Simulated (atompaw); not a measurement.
# Pseudopotential generation for Mg: PAW (atompaw), LDA (PW92), non-relativistic.

atompaw 4.2.0.5 input, output lines left out:

```
Mg 12
LDA-PW loggrid 1500 logderivrange -5 5 251
3 3 0 0 0 0
3 1 0
0 0 0
c
c
v
v
v
1
2.40 2.25 2.30 2.20
y
3.6
n
n
custom rrkj vanderbiltortho sinc
2 0 ultrasoft
2.40
2.40
0.80
1.55
```

Question: Does this generation succeed?

Answer: No. atompaw 4.2.0.5 stopped with "atompaw: The overlap operator has at least one negative eigenvalue!": the overlap operator built from these waves and projectors is not positive definite.

Timing: the atompaw run behind this lasted 0.21 s of wall time on one thread (processor not recorded).
